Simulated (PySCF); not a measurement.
AlCl2FH2O, neutral, multiplicity 1. Atoms are numbered in the order given.

```xyz
7

Al     0.2644    -0.0915    -0.0569
F      1.7467    -0.8730    -0.0575
Cl    -0.2505     0.9755     1.6919
Cl    -0.4537     0.6098    -1.8925
O     -0.7354    -1.7236     0.3752
H     -1.1796    -1.6384     1.2346
H     -0.1235    -2.4759     0.4303
```

The structure is a stationary point at ωB97X-D3(BJ)/def2-SVP.

Level of theory: PBE0/pcSseg-1 in PySCF.

GIAO shieldings, no solvent; atoms listed in one row are averaged. δ = σ(ref) − σ: ¹⁹F against CFCl3 (σ = 167.2 ppm); ³⁵Cl against HCl (σ = 945.9 ppm); ¹⁷O against H2O (σ = 334.2 ppm); ¹H against TMS (σ = 31.56 ppm), references at their B3LYP-D3(BJ)/def2-TZVP geometries, non-relativistic (without spin–orbit terms, shifts of atoms bonded to Cl or Br come out too high).

| nucleus | atoms | count | δ (ppm) |
|---|---|---|---|
| ¹⁹F | F2 | 1 | -175.1 |
| ³⁵Cl | Cl3 | 1 | -37.9 |
| ³⁵Cl | Cl4 | 1 | -41.8 |
| ¹⁷O | O5 | 1 | 52.5 |
| ¹H | H7 | 1 | 3.92 |
| ¹H | H6 | 1 | 3.66 |
